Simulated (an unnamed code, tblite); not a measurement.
Cost and result up the ladder for `CCCCCCCCCCCCCCCC[Si](Cl)(Cl)Cl` (53 atoms). Charge 0, multiplicity 1. Geometry: PBE-D4/def2-SVP.

Cartesian coordinates in Å:
```
C 4.403 5.355 3.253
C 2.923 5.738 3.206
C 2.182 5.181 1.985
C 0.696 5.551 1.941
C -0.045 5.096 0.673
C -0.042 3.583 0.401
C -0.690 2.738 1.505
C -0.708 1.228 1.227
C -1.579 0.805 0.036
C -1.747 -0.713 -0.126
C -0.452 -1.466 -0.461
C -0.618 -2.984 -0.627
C -1.422 -3.410 -1.862
C -1.601 -4.927 -2.020
C -0.300 -5.688 -2.306
C -0.460 -7.215 -2.415
Si -1.387 -7.870 -3.907
Cl -1.020 -9.899 -4.107
Cl -0.738 -6.908 -5.626
Cl -3.442 -7.620 -3.773
H 4.911 5.774 4.146
H 4.533 4.252 3.281
H 4.944 5.726 2.356
H 2.822 6.847 3.217
H 2.415 5.385 4.131
H 2.680 5.543 1.055
H 2.297 4.073 1.970
H 0.599 6.656 2.028
H 0.191 5.142 2.845
H 0.399 5.615 -0.206
H -1.099 5.448 0.729
H -0.568 3.403 -0.561
H 1.000 3.227 0.238
H -1.733 3.094 1.674
H -0.156 2.913 2.464
H 0.338 0.878 1.076
H -1.072 0.698 2.137
H -2.585 1.267 0.152
H -1.163 1.224 -0.907
H -2.502 -0.904 -0.919
H -2.179 -1.137 0.810
H 0.298 -1.278 0.338
H -0.011 -1.040 -1.392
H -1.103 -3.402 0.285
H 0.393 -3.446 -0.666
H -2.429 -2.942 -1.828
H -0.933 -3.001 -2.776
H -2.328 -5.121 -2.837
H -2.072 -5.342 -1.100
H 0.155 -5.300 -3.244
H 0.440 -5.481 -1.503
H 0.533 -7.712 -2.471
H -0.967 -7.634 -1.517
```

The unnamed code on 2 threads of AMD EPYC 7R13 on a shared host and a share (18 GiB) of an NVIDIA H100 80GB HBM3; xTB runs through tblite. Times are rough, summed over both states, and most runs start from the orbitals of an earlier one. PBE0-D4/def2-TZVP serves as the yardstick here, not as an exact answer. The other state is a triplet.

The xTB rows come from tblite. Single mean-field runs in def2-TZVP are fitted with def2-universal-jkfit. HOMO above LUMO, or a gap near zero within one spin, warns that the state may not be the lowest or that an electron is smeared out.

xTB has no spin-polarisation term.

```csv
level,functions,wall time,vertical triplet (eV),difference from PBE0-D4/def2-TZVP (eV),remarks
GFN2-xTB,133,–,6.34,-0.79,–
GFN1-xTB,166,–,7.68,0.55,–
PBE-D4/def2-TZVP (with forces),842,21 s,6.38,-0.75,gap within one spin near zero (triplet)
PBE0-D4/def2-TZVP,842,34 s,7.13,0.00,–
```
